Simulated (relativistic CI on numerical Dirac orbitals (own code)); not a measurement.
**Sensitivity of the levels of At²⁸⁺ to α and to the nuclear radius**

Calculated at this level of theory: Dirac-Coulomb-Breit CI, separate exchange-only KLI orbitals for each configuration, derivatives by finite differences, unscaled Slater integrals, QED left out (own radial code, finite nucleus).

CI space (outside the closed core [Ar] 3d10): 4s2.4p6.4d10.4f11, 4s2.4p6.4d10.4f10.5s, 4s2.4p6.4d10.4f9.5s2, 4s2.4p6.4d9.4f12, 4s2.4p6.4d8.4f13, 4s2.4p5.4d10.4f12, 4s.4p6.4d10.4f12, 4s2.4p4.4d10.4f13. Levels of other configurations are missing.

With x = (α/α₀)² − 1 an excitation energy changes as ω = ω₀ + qx; K = 2q/ω₀ is the relative enhancement. Terms are leading LS components, so labels can repeat. The field-shift factor is F = δν/δ⟨r²⟩ for the transition from the lowest level.

Lowest level 4s2.4p6.4d10.4f11 4I°_15/2.

```csv
Level,ω₀ (cm⁻¹),q (cm⁻¹),F (GHz/fm²)
4s2.4p6.4d10.4f11 2G°_9/2,30941.0,-3367,0.297
4s2.4p6.4d10.4f11 2H°_11/2,38257.6,4694,0.928
4s2.4p6.4d10.4f11 2P°_3/2,47687.8,-1790,0.695
4s2.4p6.4d10.4f11 4I°_13/2,48726.2,49230,3.87
4s2.4p6.4d10.4f11 2H°_9/2,74627.6,51450,4.44
4s2.4p6.4d10.4f11 2D°_5/2,76207.6,12570,2.06
4s2.4p6.4d10.4f11 4G°_11/2,82814.1,51890,4.62
4s2.4p6.4d10.4f11 4F°_7/2,84782.4,43670,4.14
4s2.4p6.4d10.4f11 4S°_3/2,89782.7,49250,4.55
4s2.4p6.4d10.4f11 2G°_7/2,93573.5,20560,2.91
4s2.4p6.4d10.4f11 2K°_15/2,97088.9,42880,4.31
4s2.4p6.4d10.4f11 4G°_9/2,102344.4,51960,4.94
4s2.4p6.4d10.4f11 2D°_5/2,114534.2,36990,4.23
```

At this charge energies of transitions that change n are usually good to better than 1 %, and those within a shell (Δn = 0) to a few per cent. Terms inside the open d or f shell come out 10 to 20 % too wide with unscaled integrals.

Q: Which transition from the lowest level has the largest |K|?

A: 4s2.4p6.4d10.4f11 4I°_13/2 at 48726.2 cm⁻¹, K = 2.02.
